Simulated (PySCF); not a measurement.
The PySCF input:
```python
from pyscf import gto, scf

mol = gto.M(
    atom='''
I    -0.000000   -0.000000   -1.584197
I     0.000000    0.000000    1.584197
''',
    basis='sto-3g',
    charge=0,
    spin=2,
    verbose=3,
)

mf = scf.UHF(mol)
mf.kernel()
```

**Question.** What does this run give for the HOMO energy, number of basis functions, <S^2>?

**Answer.** 
```json
{
  "HOMO energy": "-5.48 eV",
  "number_of_basis_functions": "54",
  "<S^2>": "2.000"
}
```

These values belong to the state on which the SCF converged, which isn't shown to be the lowest.
